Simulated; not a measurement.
The same path of F3HSi + H4OSi (11 atoms, charge 0, multiplicity 1) was run twice with different band settings. Lost on the way: Si1–H2, O6–H11. Made: Si1–O6, H2–H11.

Method: RKS B3LYP-D4/def2-SVP.

Relaxed end points:

```xyz
11
Properties=species:S:1:pos:R:3
Si 0.343 0.006 -0.010
H 0.472 -0.713 1.252
F 1.825 0.176 -0.622
F -0.206 1.519 0.120
F -0.471 -0.781 -1.159
O -2.084 -0.146 0.954
Si -3.252 -1.107 0.203
H -2.678 -2.473 0.156
H -4.500 -1.105 1.020
H -3.577 -0.609 -1.163
H -2.267 0.800 1.036
```

```xyz
11
Properties=species:S:1:pos:R:3
Si -0.362 -0.009 -0.598
H 0.034 0.544 2.550
F 0.807 -0.549 0.353
F -0.257 1.584 -0.648
F -0.083 -0.567 -2.072
O -1.802 -0.475 -0.064
Si -3.246 -1.319 -0.120
H -2.962 -2.761 -0.348
H -3.932 -1.122 1.182
H -4.080 -0.781 -1.228
H -0.510 1.023 2.781
```

Common settings: movable images 9; climbing image yes; optimiser quadratic models (default); start path through a guess of the saddle point; force threshold 0.03 eV/Å; iteration limit 60; end points relaxed.

| run | spring |
| --- | --- |
| 1 | 5.0 eV/Å² |
| 2 | 0.5 eV/Å² |

Problem. What does each run give, and how far can it be trusted?

Solution. Run 1: converged after 33 iterations, highest image 1.404 eV above the first end. Neighbouring images differ by up to 1.8 eV, so the band resolves the path poorly. A vibrational analysis at the climbing image gives one clearly imaginary mode, 1332i cm⁻¹: a first-order saddle point.
Run 2: converged after 54 iterations, highest image 1.404 eV above the first end. The profile has 2 maxima (images 2, 5) with wells between them (image 3): this band takes more than one step, which may be the mechanism or a detour left from its start path. Neighbouring images differ by up to 1.2 eV, so the band resolves the path poorly. Another band between the same ends (9 images) ends at a top of the same energy, where a vibrational analysis finds 1 clearly imaginary mode.
The orbitals stay closed-shell, which can raise the energy where a bond breaks towards radicals; this wasn't checked here.

Wall times: B3LYP-D4/def2-SVP relaxation (2 runs, 11 atoms), 46 to 47 s each; B3LYP-D4/def2-SVP vibrational analysis, 79 s; B3LYP-D4/def2-SVP path search (2 runs, 11 atoms), 8.3 to 13 min each. They ran on 4 threads of Arm Neoverse V1. Launch command: `dft run input.yaml --threads 4 --pin off --max-ram 5120MiB --backend cpu --events-out ev --progress --plain --runs-dir out`. The times give a sense of scale, and aren't a controlled comparison. The hosts were shared, so the times are rough. The program was a development build.
